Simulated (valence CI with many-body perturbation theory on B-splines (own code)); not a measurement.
E1 line list for Mt⁷⁸⁺

Computed by valence CI with perturbative core correlation (CI+MBPT): three valence electrons over a frozen Dirac-Fock core [Ar] 3d10, a basis of 11 s, 11 p, 9 d, 7 f, 5 g, 2 h, 1 i functions for each j, with the one-electron correlation potential Σ1, the two-electron term Σ2, the three-electron term Σ3, Breit, model QED; selected CI, second order for the rest (own B-spline code, finite nucleus).

The last digits are not significant, and no measured levels were compared; by estimate large intervals hold to a few tenths of a per cent, small ones and those within an open d or f shell to about a per cent.

Lines 51 to 100 of 281 in falling wavelength, among levels below 2504.3 eV, chosen from the strongest by gf and those to the six lowest levels. Wavelengths and rates use the calculated energies. Electric multipoles are in the length gauge, E1 and E2 with the static RPA response of the core. Weak lines are less certain than strong ones. Lines between different terms over intervals too small for the method are left out, as are lines whose strength nearly cancels. The highest levels of a list are the least certain.

Levels are named by their leading jj configuration (3d3/2^4 stands for four electrons in 3d with j = 3/2), which in mixed levels can hold well under half, so a name can repeat and another be missing. Letters in brackets count levels of one name in rising energy.

```
λ vac (Å)                          Upper                       Lower   A (s⁻¹)  log gf  Branch %
    56.64          (4p1/2 4p3/2^2) J=3/2          (4s 4p3/2^2) J=5/2  1.24e+11   -0.62       0.4
    56.52  (4p1/2 4p3/2 4d5/2) J=5/2 [b]  (4s 4p3/2 4d5/2) J=7/2 [a]  7.19e+10   -0.69       0.4
    56.30          (4p1/2^2 4p3/2) J=3/2      (4s 4p1/2 4p3/2) J=5/2  1.67e+11   -0.50       1.6
    56.30  (4p1/2 4p3/2 4d5/2) J=7/2 [b]  (4s 4p3/2 4d5/2) J=7/2 [a]  4.44e+10   -0.77       0.3
    56.02          (4p1/2 4p3/2^2) J=5/2          (4s 4p3/2^2) J=5/2  8.00e+10   -0.65       0.3
    55.44      (4p1/2 4p3/2 4d5/2) J=9/2      (4s 4p3/2 4d5/2) J=9/2  7.53e+10   -0.46       0.7
    55.38  (4p1/2 4p3/2 4d3/2) J=5/2 [b]      (4s 4p3/2 4d3/2) J=7/2  1.27e+11   -0.46       0.3
    54.11  (4p1/2 4p3/2 4d3/2) J=3/2 [b]  (4s 4p3/2 4d3/2) J=5/2 [a]  8.09e+10   -0.85       0.2
    53.77          (4p1/2^2 4d3/2) J=3/2  (4s 4p1/2 4d3/2) J=3/2 [a]  5.15e+10   -1.05      12.8
    52.57          (4p1/2^2 4p3/2) J=3/2  (4s 4p1/2 4p3/2) J=3/2 [a]  4.37e+10   -1.14       0.4
    50.31     (4s 4p1/2 4d3/2) J=3/2 [a]  (4s 4p1/2 4p3/2) J=3/2 [b]  5.46e+10   -1.08       5.0
    47.37         (4s 4p1/2 4d3/2) J=5/2  (4s 4p1/2 4p3/2) J=3/2 [b]  1.62e+10   -1.49      12.4
    47.17  (4p1/2 4p3/2 4d3/2) J=5/2 [a]       (4p1/2 4p3/2^2) J=5/2  7.67e+10   -0.81       0.6
    46.71     (4s 4p1/2 4d3/2) J=3/2 [a]      (4s 4p1/2 4p3/2) J=5/2  1.90e+10   -1.60       1.8
    44.96          (4p1/2^2 4d3/2) J=3/2       (4p1/2^2 4p3/2) J=3/2  9.51e+10   -0.94      23.7
    44.16         (4s 4p1/2 4d3/2) J=5/2      (4s 4p1/2 4p3/2) J=5/2  6.65e+10   -0.93      50.8
    44.11     (4s 4p1/2 4d3/2) J=3/2 [a]  (4s 4p1/2 4p3/2) J=3/2 [a]  1.81e+10   -1.68       1.7
    43.61         (4s 4p1/2 4d3/2) J=1/2  (4s 4p1/2 4p3/2) J=3/2 [b]  6.25e+09   -2.45       0.0
    42.87     (4s 4p1/2 4d3/2) J=3/2 [b]  (4s 4p1/2 4p3/2) J=3/2 [b]  1.27e+10   -1.85       0.0
    41.84             (4s^2 4d3/2) J=3/2          (4s^2 4p3/2) J=3/2  3.82e+10   -1.40       0.1
    41.83         (4s 4p1/2 4d3/2) J=5/2  (4s 4p1/2 4p3/2) J=3/2 [a]  1.38e+09   -2.66       1.1
    40.23     (4s 4p1/2 4d3/2) J=3/2 [b]      (4s 4p1/2 4p3/2) J=5/2  7.25e+08   -3.15       0.0
    38.88         (4s 4p1/2 4d3/2) J=1/2  (4s 4p1/2 4p3/2) J=3/2 [a]  1.90e+10   -2.06       0.1
    38.29     (4s 4p1/2 4d3/2) J=3/2 [b]  (4s 4p1/2 4p3/2) J=3/2 [a]  3.70e+10   -1.49       0.1
    36.38     (4s 4p1/2 4f7/2) J=7/2 [b]  (4s 4p1/2 4d5/2) J=5/2 [b]  5.60e+11   -0.05      78.7
    36.35         (4s 4p1/2 4f7/2) J=5/2      (4s 4p1/2 4d5/2) J=3/2  6.85e+11   -0.09      74.2
    36.09         (4s 4p1/2 4f7/2) J=5/2  (4s 4p1/2 4d5/2) J=5/2 [b]  1.12e+11   -0.88      12.1
    35.95             (4s^2 4f7/2) J=7/2          (4s^2 4d5/2) J=5/2  7.13e+11    0.04      99.7
    35.90          (4p1/2^2 4f7/2) J=7/2       (4p1/2^2 4d5/2) J=5/2  5.30e+11   -0.09      60.2
    35.86     (4s 4p1/2 4f7/2) J=7/2 [a]  (4s 4p1/2 4d5/2) J=5/2 [a]  6.34e+11   -0.01      96.9
    35.78         (4s 4p1/2 4f7/2) J=9/2      (4s 4p1/2 4d5/2) J=7/2  5.31e+11    0.01      87.4
    35.35     (4s 4p1/2 4f7/2) J=7/2 [b]      (4s 4p1/2 4d5/2) J=7/2  8.39e+10   -0.90      11.8
    30.13     (4s 4p1/2 4d5/2) J=5/2 [a]  (4s 4p1/2 4p3/2) J=3/2 [b]  2.08e+10   -1.77       1.1
    29.76     (4s 4p3/2 4d5/2) J=3/2 [a]          (4s 4p3/2^2) J=3/2  7.53e+11   -0.40      15.5
    29.39     (4s 4p3/2 4d5/2) J=3/2 [a]          (4s 4p3/2^2) J=1/2  2.34e+11   -0.92       4.8
    28.80     (4s 4p1/2 4d5/2) J=5/2 [a]      (4s 4p1/2 4p3/2) J=5/2  5.69e+10   -1.37       2.9
    28.79  (4p1/2 4p3/2 4d5/2) J=5/2 [a]       (4p1/2 4p3/2^2) J=5/2  9.62e+11   -0.14       6.0
    28.78  (4p1/2 4p3/2 4d5/2) J=3/2 [a]       (4p1/2 4p3/2^2) J=3/2  1.02e+12   -0.29       6.1
    28.63  (4p1/2 4p3/2 4d5/2) J=5/2 [a]       (4p1/2 4p3/2^2) J=3/2  1.07e+11   -1.10       0.7
    28.61         (4s 4p1/2 4d5/2) J=3/2      (4s 4p1/2 4p3/2) J=1/2  1.45e+12   -0.15      49.5
    28.57     (4s 4p1/2 4d5/2) J=5/2 [b]  (4s 4p1/2 4p3/2) J=3/2 [b]  1.44e+12    0.03      76.5
    28.41         (4s 4p1/2 4d5/2) J=3/2  (4s 4p1/2 4p3/2) J=3/2 [b]  4.23e+11   -0.69      14.4
    28.40     (4s 4p1/2 4f5/2) J=5/2 [b]  (4s 4p1/2 4d3/2) J=3/2 [b]  9.03e+11   -0.18      64.9
    28.35         (4s 4p1/2 4f5/2) J=3/2  (4s 4p1/2 4d3/2) J=3/2 [b]  2.71e+11   -0.88      15.7
    28.26          (4p1/2^2 4d5/2) J=5/2       (4p1/2^2 4p3/2) J=3/2  1.60e+12    0.06      83.5
    28.24  (4p1/2 4p3/2 4d5/2) J=3/2 [b]       (4p1/2 4p3/2^2) J=1/2  1.62e+12   -0.11       9.4
    28.23     (4s 4p3/2 4d5/2) J=5/2 [a]          (4s 4p3/2^2) J=5/2  1.41e+12    0.00      24.5
    28.23      (4p1/2 4p3/2 4d5/2) J=1/2       (4p1/2 4p3/2^2) J=1/2  2.00e+12   -0.32      14.7
    28.15         (4s 4p3/2 4d5/2) J=1/2          (4s 4p3/2^2) J=1/2  2.13e+12   -0.30      68.0
    28.07     (4s 4p3/2 4d5/2) J=3/2 [b]          (4s 4p3/2^2) J=3/2  2.92e+11   -0.86       1.2
```

The calculation behind this needed 2 min of wall time on one thread of Arm Neoverse V1. The host was shared, so the time is rough.
